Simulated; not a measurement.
**C3H5Ga: structure from calculated spectroscopic constants**

These gas-phase data were calculated for one isomer of C3H5Ga at PBE0-D3(BJ)/def2-SVP (harmonic, unscaled wavenumbers; equilibrium rotational constants with average atomic masses):

| Quantity | Value |
| --- | --- |
| rotational constants | 10.19, 2.785, 2.217 GHz |
| all wavenumbers above 1500 cm⁻¹ | 3139, 3118, 3114, 3053, 3023, 1663 |

Candidates:

(1) `C/C=[CH]\[Ga]`, a singlet
(2) `C=[C](C)[Ga]`, a singlet
(3) `C/C=[CH]/[Ga]`, a singlet

**Question.** Assign the data to one candidate and say why. Where the bands don't settle it, estimate the moments of inertia from typical bond lengths.

**Answer.** Candidate (2). The rotational constants decide: (1) would give 12.58, 2.385, 2.03 GHz; (3) would give 33.44, 1.726, 1.658 GHz.

The same quantities for all candidates:

```tsv
	rotational constants (GHz)	wavenumbers above 1500 cm⁻¹	E above the lowest, PBE0-D3(BJ)/def2-SVP (kcal/mol)
(1)	12.58, 2.385, 2.03	3131, 3120, 3113, 3085, 3034, 1668	1.3
(2)	10.19, 2.785, 2.217	3139, 3118, 3114, 3053, 3023, 1663	1.5
(3)	33.44, 1.726, 1.658	3161, 3123, 3118, 3043, 3038, 1667	0.0
```

Harmonic stretches to hydrogen usually lie a few per cent above observed fundamentals. Programs: an electronic-structure code.

Cost: 6 timed runs behind this (inputs of 9 atoms) needed 18 s to 1.7 min of wall time each (median 58 s), on 2 threads of Intel Xeon at 2.7 GHz. Launch command: `dft run input.yaml --threads 2 --pin off --max-ram 4350MiB --events-out events.jsonl --progress --plain --runs-dir runs`. The hosts were shared with other jobs. The program was a development build.
